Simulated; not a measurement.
Reactions of CH7GaSSi (`[CH3][Ga]([SiH3])[SH]`).

Calculated with an electronic-structure code (gas phase, PBE0-D4/def2-TZVP geometries, no zero-point term in ΔE). CCSD(T)/CBS is the MP2 limit (def2-TZVPP, def2-QZVPP) plus CCSD(T) − MP2 in def2-TZVPP, frozen cores. This one scheme is used for every species. No spin–orbit coupling; open shells (•) take unrestricted orbitals. For Ga outer-core shells are correlated without core-valence functions, which leaves a few kJ/mol of doubt a bond. Scalar relativity is left out up to krypton. One conformer a species, not always the lowest.

```json
{"reaction": "`[CH3][Ga]([SiH3])[SH]` → `[CH3][Ga][SH]`• + `[SiH3]`•", "CCSD(T)/CBS(def2) (kcal/mol)": "74.7"}
{"reaction": "`[CH3][Ga]([SiH3])[SH]` + H₂ → `[CH3][GaH][SH]` + SiH₄", "CCSD(T)/CBS(def2) (kcal/mol)": "0.5"}
{"reaction": "`[CH3][Ga]([SiH3])[SH]` + H₂ → `[SiH3][GaH][SH]` + CH₄", "CCSD(T)/CBS(def2) (kcal/mol)": "?"}
{"reaction": "`[CH3][Ga]([SiH3])[SH]` + `CF` → `[CH3][Ga]([SH])[CH2]F` + SiH₄", "CCSD(T)/CBS(def2) (kcal/mol)": "?"}
{"reaction": "`[CH3][Ga]([SiH3])[SH]` → `[CH2]` (triplet) + `[SiH3][GaH][SH]`", "CCSD(T)/CBS(def2) (kcal/mol)": "113.2"}
{"reaction": "`[CH3][Ga]([SiH3])[SH]` + NH₃ → `[CH3][Ga]([NH2])[SH]` + SiH₄", "CCSD(T)/CBS(def2) (kcal/mol)": "-5.6"}
{"reaction": "`[CH3][Ga]([SiH3])[SH]` + `C[SiH](O)S` → `C[SiH](S)O[SiH3]` + `[CH3][GaH][SH]`", "CCSD(T)/CBS(def2) (kcal/mol)": "-19.3"}
```

Problem. Fill in the missing values. (An estimate is asked.)

Solution. The program gave: `[CH3][Ga]([SiH3])[SH]` + H₂ → `[SiH3][GaH][SH]` + CH₄: -7.0 kcal/mol; `[CH3][Ga]([SiH3])[SH]` + `CF` → `[CH3][Ga]([SH])[CH2]F` + SiH₄: +10.9 kcal/mol.

Largest T1 diagnostic: 0.015, for `[SiH3]`•.

Wall-clock times of runs on species here (2 to 13 atoms): CCSD(T)/def2-TZVPP single point (15 runs), 0.1 s to 6.6 min each on 2 to 4 threads, plus one NVIDIA H100 GPU for one of the runs; MP2/def2-QZVPP single point (8 runs), 3.5 to 42 s each on 2 to 4 threads, plus one NVIDIA H100 GPU for one of the runs. They ran on various AMD EPYC, Arm Neoverse and Intel Xeon processors (where recorded). Some hosts and some GPUs were shared, so the times are rough. The program was a development build.
